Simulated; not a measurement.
Bond length: PBE against B3LYP (VWN5) for 7 species with Si–H bonds (Å; each level at its own relaxed geometries; where no basis is named, def2-TZVP; DFT functionals carry a dispersion term only where D3 is named).

```csv
species,quantity,PBE
"[H7OSi2]+ (SMILES [SiH3][OH+][SiH3]), singlet",mean Si–H bond,1.481
"Ge2H10Si2 (SMILES [SiH3][GeH]([SiH3])[GeH3]), singlet",mean Si–H bond,1.496
"H8O3Si3 (SMILES O[SiH](O)[Si@H](O)[SiH3]), singlet",mean Si–H bond,1.499
"[H6NSi2]+, singlet",mean Si–H bond,1.483
"H4O3Si2 (SMILES O[SiH]1O[SiH2]O1), singlet",mean Si–H bond,1.489
"[H9Si4]+, singlet",mean Si–H bond,1.492
"H6O3Si2 (SMILES O[Si](O)(O)[SiH3]), singlet",mean Si–H bond,1.497
```

**Question.** In which direction, and by how much, should these PBE values differ from B3LYP (VWN5)?

**Answer.** Over these rows PBE lies above B3LYP (VWN5) in 7 and below it in 0. Mean signed difference +0.014 Å (median +0.014), mean absolute 0.014 Å. Range: +0.013 (Ge2H10Si2 (SMILES [SiH3][GeH]([SiH3])[GeH3]), singlet) to +0.015 (H4O3Si2 (SMILES O[SiH]1O[SiH2]O1), singlet); nearest: Ge2H10Si2 (SMILES [SiH3][GeH]([SiH3])[GeH3]), singlet; H8O3Si3 (SMILES O[SiH](O)[Si@H](O)[SiH3]), singlet; H6O3Si2 (SMILES O[Si](O)(O)[SiH3]), singlet.

| species | quantity | PBE | B3LYP (VWN5) | PBE − B3LYP (VWN5) |
|---|---|---|---|---|
| [H7OSi2]+ (SMILES [SiH3][OH+][SiH3]), singlet | mean Si–H bond | 1.481 | 1.467 | +0.014 |
| Ge2H10Si2 (SMILES [SiH3][GeH]([SiH3])[GeH3]), singlet | mean Si–H bond | 1.496 | 1.483 | +0.013 |
| H8O3Si3 (SMILES O[SiH](O)[Si@H](O)[SiH3]), singlet | mean Si–H bond | 1.499 | 1.486 | +0.013 |
| [H6NSi2]+, singlet | mean Si–H bond | 1.483 | 1.469 | +0.014 |
| H4O3Si2 (SMILES O[SiH]1O[SiH2]O1), singlet | mean Si–H bond | 1.489 | 1.474 | +0.015 |
| [H9Si4]+, singlet | mean Si–H bond | 1.492 | 1.478 | +0.015 |
| H6O3Si2 (SMILES O[Si](O)(O)[SiH3]), singlet | mean Si–H bond | 1.497 | 1.485 | +0.013 |

B3LYP (VWN5) is itself an approximate functional, so these are differences between two approximations. How the rows were picked: each rests on the lowest structure that B3LYP (VWN5) found for a species, here main-group singlets alone whose bonds of this kind lie within 0.06 Å of each other, and only if it has the bonds drawn (isomer and cluster sets apart). 16 such values of this class stand on points that pass the checks (modes over 15 cm⁻¹, clear bonding, no singlet with degenerate open orbitals and, where defined, T1 under 0.022 for singlets or 0.03 for open shells and <S²> within 0.1 of the pure value); species with a large T1 in CCSD(T) are not taken. For 15 of them PBE reaches like points (same bonds, angles within 12°, torsions within 30°, angle sums at three-coordinate atoms within 8°) that pass too; the other 1 are left out, so the spread may be understated. These 7, one a species, are a random draw from those not tabulated elsewhere. Differences are taken before rounding.
